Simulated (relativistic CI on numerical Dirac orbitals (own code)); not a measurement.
# Level scheme of Mt XIV

Calculated at this level of theory: Dirac-Coulomb-Breit CI, separate exchange-only KLI orbitals for each configuration, QED by a radiative potential, unscaled Slater integrals (own radial code, finite nucleus).

CI space (outside the closed core [Xe] 4f14 5d10): 5f10.6s2.6p6, 5f12.6s2.6p4, 5f11.6s2.6p5, 5f12.6p6, 5f11.6s.6p6, 5f12.6s.6p5, 5f11.6s2.6p4.7s, 5f11.6s.6p5.7s, 5f11.6p6.7s. Levels of other configurations are missing.

| No. | Configuration | Term | J | E (cm⁻¹) | % | Next component (%) | Lifetime (s) |
| --- | --- | --- | --- | --- | --- | --- | --- |
| 1 | 5f12.6s2.6p4 | 5I | 8 | 0.0 | 68 | 30 3K |  |
| 2 | 5f12.6s2.6p4 | 3I | 7 | 4090.2 | 50 | 37 5H | 5.08e+00 |
| 3 | 5f12.6s2.6p4 | 3H | 6 | 4662.6 | 47 | 34 5G | 4.41e+03 |
| 4 | 5f12.6s2.6p4 | 3F | 4 | 8567.5 | 32 | 31 3G |  |
| 5 | 5f12.6s2.6p4 | 3H | 6 | 9826.5 | 44 | 33 5G | 1.31e+00 |
| 6 | 5f12.6s2.6p4 | 3G | 5 | 14112.2 | 48 | 18 3H | 1.43e+00 |
| 7 | 5f12.6s2.6p4 | 3D | 3 | 15372.3 | 29 | 29 3F | 8.26e-01 |
| 8 | 5f12.6s2.6p4 | 3F | 4 | 17188.5 | 44 | 19 3G | 1.68e+00 |
| 9 | 5f12.6s2.6p4 | 3G | 5 | 19532.1 | 44 | 17 5G | 5.84e-02 |
| 10 | 5f12.6s2.6p4 | 3F | 2 | 20995.7 | 27 | 22 3D | 9.25e-01 |
| 11 | 5f12.6s2.6p4 | 3F | 4 | 28507.8 | 38 | 23 1G | 2.90e-01 |
| 12 | 5f12.6s2.6p4 | 3D | 2 | 29233.0 | 31 | 23 3P | 4.55e+00 |
| 13 | 5f12.6s2.6p4 | 3P | 0 | 32631.8 | 55 | 25 5D |  |
| 14 | 5f12.6s2.6p4 | 3D | 3 | 35224.1 | 34 | 17 3F | 4.11e-02 |
| 15 | 5f12.6s2.6p4 | 3P | 1 | 35908.1 | 32 | 22 1P | 2.83e-01 |
| 16 | 5f12.6s2.6p4 | 3H | 6 | 39364.6 | 72 | 11 5I | 1.35e-02 |
| 17 | 5f12.6s2.6p4 | 3H | 5 | 43131.4 | 27 | 22 5G | 9.98e-04 |
| 18 | 5f12.6s2.6p4 | 5I | 7 | 46257.3 | 38 | 32 3I | 4.03e-04 |
| 19 | 5f12.6s2.6p4 | 3F | 4 | 46302.8 | 44 | 27 1G | 2.25e-02 |
| 20 | 5f12.6s2.6p4 | 5H | 6 | 47125.3 | 31 | 25 3I | 5.39e-04 |
| 21 | 5f12.6s2.6p4 | 3G | 3 | 47824.3 | 39 | 28 3F | 9.15e-04 |
| 22 | 5f12.6s2.6p4 | 5G | 4 | 48760.0 | 27 | 25 3G | 1.13e-03 |
| 23 | 5f12.6s2.6p4 | 1D | 2 | 53156.8 | 28 | 24 3F | 3.85e-03 |
| 24 | 5f12.6s2.6p4 | 3H | 5 | 53554.8 | 34 | 28 5G | 5.43e-04 |
| 25 | 5f12.6s2.6p4 | 3F | 3 | 53858.9 | 22 | 19 5D | 1.24e-03 |
| 26 | 5f12.6s2.6p4 | 3G | 4 | 55256.9 | 21 | 18 5F | 1.04e-03 |
| 27 | 5f12.6s2.6p4 | 3F | 2 | 55292.5 | 25 | 20 3D | 2.32e-03 |
| 28 | 5f12.6s2.6p4 | 3H | 6 | 55379.6 | 38 | 23 5G | 1.00e-03 |
| 29 | 5f12.6s2.6p4 | 3P | 1 | 55559.4 | 37 | 29 3D | 1.28e-03 |
| 30 | 5f12.6s2.6p4 | 1F | 3 | 60412.0 | 24 | 22 3F | 7.27e-04 |
| 31 | 5f12.6s2.6p4 | 3G | 5 | 60465.9 | 30 | 23 3H | 8.84e-04 |
| 32 | 5f12.6s2.6p4 | 3G | 4 | 61634.5 | 22 | 21 3H | 6.77e-04 |
| 33 | 5f12.6s2.6p4 | 3F | 2 | 62038.0 | 19 | 18 5D | 1.01e-03 |
| 34 | 5f12.6s2.6p4 | 5D | 4 | 69698.6 | 25 | 19 3G | 7.69e-04 |
| 35 | 5f12.6s2.6p4 | 3P | 2 | 70765.5 | 33 | 32 3F | 1.04e-03 |
| 36 | 5f12.6s2.6p4 | 1I | 6 | 73288.3 | 35 | 25 3H | 9.85e-04 |
| 37 | 5f12.6s2.6p4 | 3D | 1 | 75165.8 | 38 | 16 1P | 6.68e-04 |
| 38 | 5f12.6s2.6p4 | 5P | 3 | 75438.5 | 38 | 19 3D | 1.34e-03 |
| 39 | 5f12.6s2.6p4 | 1D | 2 | 76337.4 | 24 | 24 3F | 2.74e-03 |
| 40 | 5f12.6s2.6p4 | 3F | 3 | 77743.2 | 36 | 26 3G | 7.11e-04 |
| 41 | 5f12.6s2.6p4 | 3K | 8 | 78943.9 | 69 | 27 1L | 1.43e-03 |
| 42 | 5f12.6s2.6p4 | 3I | 7 | 80134.7 | 35 | 33 1K | 1.95e-03 |
| 43 | 5f12.6s2.6p4 | 3H | 4 | 81170.4 | 55 | 23 1G | 1.41e-03 |
| 44 | 5f12.6s2.6p4 | 3H | 5 | 81215.7 | 52 | 13 1H | 6.30e-04 |
| 45 | 5f12.6s2.6p4 | 3P | 0 | 85770.1 | 48 | 34 5D | 5.79e-04 |
| 46 | 5f12.6s2.6p4 | 1D | 2 | 86393.1 | 25 | 24 3D | 8.35e-04 |
| 47 | 5f12.6s2.6p4 | 3H | 5 | 87160.1 | 40 | 30 1H | 8.75e-04 |
| 48 | 5f12.6s2.6p4 | 5G | 2 | 87576.5 | 43 | 34 3F | 5.51e-04 |
| 49 | 5f12.6s2.6p4 | 3H | 4 | 90864.1 | 33 | 24 3G | 1.16e-03 |
| 50 | 5f12.6s2.6p4 | 3P | 1 | 91903.3 | 36 | 35 3D | 8.24e-04 |
| 51 | 5f12.6s2.6p4 | 3H | 4 | 94990.7 | 23 | 21 3F | 3.95e-04 |
| 52 | 5f12.6s2.6p4 | 3G | 3 | 95514.2 | 30 | 21 3F | 4.65e-04 |
| 53 | 5f12.6s2.6p4 | 3P | 0 | 97136.6 | 78 | 13 1S | 7.32e-04 |
| 54 | 5f12.6s2.6p4 | 3I | 5 | 97324.8 | 32 | 26 3H | 3.27e-04 |
| 55 | 5f12.6s2.6p4 | 3F | 3 | 98497.9 | 45 | 16 3D | 5.28e-04 |
| 56 | 5f12.6s2.6p4 | 1I | 6 | 98935.2 | 24 | 23 3I | 2.80e-04 |
| 57 | 5f12.6s2.6p4 | 3P | 0 | 108713.5 | 44 | 38 1S | 7.78e-04 |
| 58 | 5f12.6s2.6p4 | 3H | 4 | 113275.4 | 33 | 25 3F | 2.81e-04 |
| 59 | 5f12.6s2.6p4 | 3D | 3 | 113375.6 | 35 | 22 3F | 3.42e-04 |
| 60 | 5f12.6s2.6p4 | 3D | 2 | 113990.1 | 33 | 21 3P | 4.02e-04 |
| 61 | 5f12.6s2.6p4 | 3P | 1 | 115526.3 | 35 | 21 1P | 3.29e-04 |
| 62 | 5f12.6s2.6p4 | 3F | 2 | 115857.6 | 28 | 25 3P | 4.38e-04 |
| 63 | 5f12.6s2.6p4 | 1I | 6 | 122548.0 | 52 | 39 3I | 9.47e-04 |
| 64 | 5f12.6s2.6p4 | 3P | 1 | 127237.7 | 55 | 20 5D | 6.81e-04 |
| 65 | 5f12.6s2.6p4 | 3H | 4 | 132592.3 | 41 | 23 1G | 3.15e-04 |
| 66 | 5f12.6s2.6p4 | 3P | 2 | 142414.7 | 32 | 27 1D | 2.47e-04 |
| 67 | 5f12.6s2.6p4 | 3P | 2 | 168758.7 | 41 | 29 1D | 1.59e-04 |
| 68 | 5f12.6s2.6p4 | 3P | 0 | 197777.7 | 46 | 44 1S | 1.29e-04 |
| 69 | 5f11.6s2.6p5 | 5K | 9 | 201542.2 | 88 | 12 3L | 2.88e-04 |
| 70 | 5f11.6s2.6p5 | 5I | 8 | 204191.6 | 58 | 32 3K | 1.14e-04 |

Energies count from the lowest computed level; lifetimes are radiative, by E1, M1, E2, M2 decay to levels of this space only; some are left blank where a channel outside the calculation adds to the decay or the decay crosses a small, uncertain gap.

The mean weight of the leading LS term, summed over parents, in these 70 levels is 39 %, and that of the leading jj configuration (from the same eigenvectors) 88 %, so jj coupling describes them better and the LS labels are nominal.

At this charge transitions that keep the count of f electrons are usually good to a few per cent. Terms inside the open d or f shell come out 10 to 20 % too wide with unscaled integrals. Levels and lines within the n = 5 or 6 shells can be off by up to 10 % or somewhat more, and those that change n by about 2 %, since core polarisation is missing. Levels that differ in their count of f electrons can be misplaced by several ten thousand cm⁻¹, since the correlation energy of f electrons is missing or only estimated; rates across such gaps can be off by orders of magnitude. The computed lowest level isn't the tabulated ground level, which NIST ASD gives as 5f10 5I8; for such ions that label comes from theory and may be the wrong one.

LS names give the leading component of a level, which can be under half, so a name can repeat, a term be missing and a line seem to break the LS rules.

Cost: the run behind this took 2.5 s of wall time on one thread (processor not recorded).
